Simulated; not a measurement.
Start from `BOC(F)Cl` and change one atom or group to get `CC(F)Cl`.

PBE0-D4/def2-TZVP geometries, multiplicity 1. Each molecule was computed in one conformer, which needn't be the lowest.

```csv
property,`BOC(F)Cl`
zero-point energy (PBE0-D4/def2-TZVP) / kJ/mol,125.0
HOMO energy (PBE/def2-TZVPP) / eV,-7.86
HOMO–LUMO gap (PBE0/def2-TZVPP) / eV,8.11
"ideal-gas entropy at 298 K and 1 bar (rigid rotor, harmonic PBE0-D4/def2-TZVP) / J/(mol·K)",318
HOMO–LUMO gap (B3LYP/def2-TZVPP) / eV,7.59
size of the dipole moment (PBE/def2-TZVPP) / D,1.52
```

Task: Give the same properties after the change, and the shifts. (Estimate.)

Result: the program gave:
| property | `CC(F)Cl` | shift |
| --- | --- | --- |
| zero-point energy (PBE0-D4/def2-TZVP) / kJ/mol | 155.0 | 30.0 |
| HOMO energy (PBE/def2-TZVPP) / eV | -7.24 | 0.62 |
| HOMO–LUMO gap (PBE0/def2-TZVPP) / eV | 9.47 | 1.36 |
| ideal-gas entropy at 298 K and 1 bar (rigid rotor, harmonic PBE0-D4/def2-TZVP) / J/(mol·K) | 292 | -26 |
| HOMO–LUMO gap (B3LYP/def2-TZVPP) / eV | 8.90 | 1.31 |
| size of the dipole moment (PBE/def2-TZVPP) / D | 2.07 | 0.55 |

With PBE0 the HOMO rises by 0.61 eV and the LUMO rises by 1.97 eV, so the gap widens by about 1.36 eV. PBE moves the HOMO by 0.62 eV and ωB97M-V by 0.62 eV. Dipoles are sizes alone; their direction can turn.

B3LYP here is the variant with VWN-RPA as its local correlation; programs differ in this.

Positive LUMOs are unbound, so they and the gaps depend on the basis.

Wall-clock times of runs on species here (8 atoms): PBE0-D4/def2-TZVPP single point (2 runs), 2.1 to 4 s each; B97M-V/def2-TZVPP single point (2 runs), 6 to 14 s each; wB97M-V/def2-TZVPP single point (2 runs), 8.5 to 16 s each; PBE0-D4/def2-TZVP relaxation (2 runs), 17 to 54 s each; PBE0-D4/def2-TZVP vibrational analysis (2 runs), 86 s to 2.7 min each. They ran on 2 threads of Arm Neoverse V1 (where recorded). Some hosts were shared, and the program was a development build.
